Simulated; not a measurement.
Fm40+, configuration [Kr] 4d10 4f14 (the NIST ground configuration).

Calculated with a radial shooting solver on a logarithmic mesh with Libxc functionals: scalar-relativistic Kohn-Sham, LB94 model potential, spin-polarised, spherical densities, finite nucleus; Fermi nuclear charge, rms radius 5.89 fm (estimated from 0.836 A^(1/3) + 0.57 fm).

Energy parts (hartree):
kinetic: 41591.5156
electron-nucleus: -84037.5936
Hartree: 9082.2374
(The LB94 potential has no energy functional, so no total or exchange-correlation energy is given.)

Orbitals (lengths in bohr, moments of r in powers of bohr; <r^-3> diverges for s and p1/2; r(90%) holds 90 % of the orbital's charge):
orbital	occ.	eigenvalue (hartree)	<r^2>	<r^-3>	r(90%)	<1/r>
1s	2	-5308.381	0.0002043	-	0.0224	143.9
2s	2	-1069.133	0.003014	-	0.0788	34.01
2p	6	-869.9637	0.002831	68810	0.0787	26.97
3s	2	-314.9158	0.01929	-	0.191	12.44
3p	6	-260.5979	0.02140	17340	0.203	10.50
3d	10	-219.5692	0.01792	1775	0.191	9.643
4s	2	-119.6364	0.08617	-	0.395	5.503
4p	6	-101.7412	0.1020	4881	0.431	4.742
4d	10	-85.96579	0.1080	470.5	0.451	4.310
4f	14	-70.24689	0.09769	112.0	0.443	4.009
5s	0	-61.43649	0.2943	-	0.715	2.847
5p	0	-54.42661	0.3463	1788	0.776	2.542

The highest occupied level is 4f at -1911.5 eV. The density falls to 0.001 e/bohr^3 at r = 0.97 bohr. The electron density at the nucleus is 1.367e+07 e/bohr^3 (large components only).

Timing: the calculation behind this needed 0.22 s (wall time) on one thread (processor not recorded).
